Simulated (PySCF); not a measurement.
Order these species by their calculated properties.

Species are written as SMILES; each is one conformer at its optimised geometry, gas phase, non-relativistic unless stated; the electronic structure was computed with PySCF and density fitting.

The conformers computed, where there is a choice (atom-mapped SMILES and torsion angles):
- `[CH3:1][O:2][SiH2:3][c:4]1[cH:5][cH:6][cH:7][cH:8][cH:9]1`: C1–O2–Si3–C4 180°, O2–Si3–C4–C5 1°
- `[CH2:1]=[CH:2]/[CH:3]=[C:4](\[F:5])[Si@@H:6]([CH3:7])[PH2:8]`: C1–C2–C3–C4 180°, C3–C4–Si6–C7 -128°, H–P8–Si6–C4 -175°, H–P8–Si6–C4 -82°
- `[CH2:1]=[CH:2][C@@H:3]1[CH2:4][Si@H:5]([PH2:6])[C@@H:7]1[F:8]`: C1–C2–C3–C4 -123°, H–P6–Si5–C4 -147°, H–P6–Si5–C4 120°
- `[CH3:1][c:2]1[n:3][cH:4][o:5][c:6]1[N:7]([SiH3:8])[SiH3:9]`: O5–C6–N7–Si8 166°
- `[CH2:1]=[C:2]([SiH2:3][CH3:4])[c:5]1[cH:6][cH:7][o:8][cH:9]1`: C1–C2–Si3–C4 -124°, C1–C2–C5–C6 -157°
- `[H]/[N:1]=[CH:2]/[C:3](=[CH:4]/[SiH2:5][SiH3:6])[C:7]([NH2:8])=[O:9]`: N1–C2–C3–C4 180°, C3–C4–Si5–Si6 -76°, C2–C3–C7–N8 0°, H–N8–C7–C3 180°, H–N8–C7–C3 1°
- `[CH:1]#[C:2][C@:3]([CH:4]=[CH2:5])([CH:6]=[O:7])[CH2:8][SiH3:9]`: C2–C3–C4–C5 -29°, C2–C3–C6–O7 -147°, C2–C3–C8–Si9 160°

The conformers of `FCC1=CC[Si@@H](P)C1`, `C#C[C@@H]1C[C@H](C=O)C[SiH2]1` and `C[C@@H]1C=C(F)[Si@@H](P)C1` aren't listed.

(1) Rank by dipole moment, highest first (PBE0/pcSseg-1 at GFN2-xTB geometries).
A. `C=C/C=C(/[Si@@H](C)P)F`
B. `Cc1ncoc1N([SiH3])[SiH3]`
C. `C=C([SiH2]C)c1ccoc1`
D. `[H]/N=C/C(=C/[SiH2][SiH3])C(N)=O`
E. `C=C[C@@H]1C[Si@H](P)[C@@H]1F`
F. `CO[SiH2]c1ccccc1`

(2) Give the two extremes of that set in atomic units.

(3) Rank by HOMO–LUMO gap, lowest first (PBE0/pcSseg-1 at GFN2-xTB geometries).
A. `[H]/N=C/C(=C/[SiH2][SiH3])C(N)=O`
B. `FCC1=CC[Si@@H](P)C1`
C. `C#C[C@](C=C)(C=O)C[SiH3]`
D. `o1cnc(C)c1N([SiH3])[SiH3]`
E. `C=C([SiH2]C)c1ccoc1`
F. `C#C[C@@H]1C[C@H](C=O)C[SiH2]1`
G. `C[C@@H]1C=C(F)[Si@@H](P)C1`

(4) By how much do the two ends of that ranking differ?

(5) Rank by HOMO energy, lowest first (PBE0/pcSseg-1 at GFN2-xTB geometries).
A. `F/C(=C\C=C)[Si@@H](C)P`
B. `C#C[C@](C=C)(C=O)C[SiH3]`
C. `CC1=C(N([SiH3])[SiH3])OC=N1`
D. `CO[SiH2]c1ccccc1`
E. `C=C([SiH2]C)C1=COC=C1`
F. `C1(F)[Si@H](C[C@H](C)C=1)P`
G. `C=C[C@@H]1C[Si@H](P)[C@@H]1F`

(6) By how much do the two ends of that ranking differ?

Results:

(1) D (5.07 D), E (2.16 D), B (2.00 D), A (1.47 D), F (0.75 D), C (0.43 D).

(2) `C=C([SiH2]C)c1ccoc1`: 0.17 au; `[H]/N=C/C(=C/[SiH2][SiH3])C(N)=O`: 2.00 au.

(3) A (4.97 eV), E (5.64 eV), D (5.87 eV), C (6.17 eV), F (6.43 eV), G (7.01 eV), B (7.49 eV).

(4) By 2.52 eV, between `FCC1=CC[Si@@H](P)C1` and `[H]/N=C/C(=C/[SiH2][SiH3])C(N)=O`.

(5) B (-7.59 eV), G (-7.40 eV), D (-7.30 eV), F (-7.17 eV), A (-6.76 eV), E (-6.42 eV), C (-5.88 eV).

(6) By 1.71 eV, between `Cc1ncoc1N([SiH3])[SiH3]` and `C#C[C@](C=C)(C=O)C[SiH3]`.

Cost: 10 timed runs behind this (PBE0/pcSseg-1 NMR shielding; inputs of 18 to 19 atoms) took 39 to 96 s of wall time each (median 60 s), on one thread of various Arm Neoverse processors. The hosts were shared with other jobs.
